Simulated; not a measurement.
An input meant for `C1=Cc2cc3cc4cccc4ccc3c2=C1` (charge 0, singlet; atoms displaced at random, 0.08 Å in each coordinate).

```yaml
crystal:
  periodic: [false, false, false]
  atoms:
    - {symbol: C, position_ang: [4.537994, -0.291867, 0.329473]}
    - {symbol: C, position_ang: [4.038148, 0.983340, 0.285331]}
    - {symbol: C, position_ang: [2.679042, 1.094545, 0.121161]}
    - {symbol: C, position_ang: [1.432897, 1.924681, 0.050908]}
    - {symbol: C, position_ang: [0.355906, 0.890928, 0.011296]}
    - {symbol: C, position_ang: [-1.027377, 1.293375, -0.066134]}
    - {symbol: C, position_ang: [-2.204678, 0.586759, -0.114871]}
    - {symbol: C, position_ang: [-3.476954, 1.137753, -0.365598]}
    - {symbol: C, position_ang: [-4.541445, 0.192497, -0.304475]}
    - {symbol: C, position_ang: [-3.830141, -1.091364, -0.242614]}
    - {symbol: C, position_ang: [-2.438837, -0.834058, -0.171576]}
    - {symbol: C, position_ang: [-1.427849, -1.780486, -0.044010]}
    - {symbol: C, position_ang: [-0.024077, -1.636539, 0.150477]}
    - {symbol: C, position_ang: [0.701838, -0.466295, 0.056365]}
    - {symbol: C, position_ang: [2.071759, -0.476248, 0.146210]}
    - {symbol: C, position_ang: [3.388929, -1.295091, 0.222979]}
    - {symbol: H, position_ang: [5.549525, -0.887056, 0.526209]}
    - {symbol: H, position_ang: [4.715395, 1.926216, 0.242211]}
    - {symbol: H, position_ang: [1.496192, 2.846697, 0.041166]}
    - {symbol: H, position_ang: [-1.184705, 2.554023, -0.235033]}
    - {symbol: H, position_ang: [-3.715250, 2.446563, -0.354927]}
    - {symbol: H, position_ang: [-5.384562, 0.421635, -0.438853]}
    - {symbol: H, position_ang: [-4.366178, -1.940513, -0.220244]}
    - {symbol: H, position_ang: [-2.058144, -2.728610, 0.113768]}
    - {symbol: H, position_ang: [0.505494, -2.690622, 0.077177]}
    - {symbol: H, position_ang: [3.370874, -2.130507, 0.350805]}
basis:
  gaussian: {orbitals: def2-mTZVPP}
magnetization: {spin_polarized: true, initial_magnetization: 1}
hamiltonian: {xc: {name: r2SCANh}}
scf: {omitted_lower_state_checks: [starts]}
```

```sh
$ dft run in.yaml --threads 4 --pin off --events-out ev --progress --plain --max-ram 6963MiB
```

It prints (some lines left out):

```
Error: a molecule whose nuclei and cores have a total charge of 106 cannot have a net charge of 0 together with 1 unpaired electrons
```

In this input the number of unpaired electrons doesn't fit the electron count. The program refused the input.

Run time: the run behind this (26 atoms in its input) lasted 0.05 s of wall time on 4 threads of Arm Neoverse V2. The host was shared, and the program was a development build.
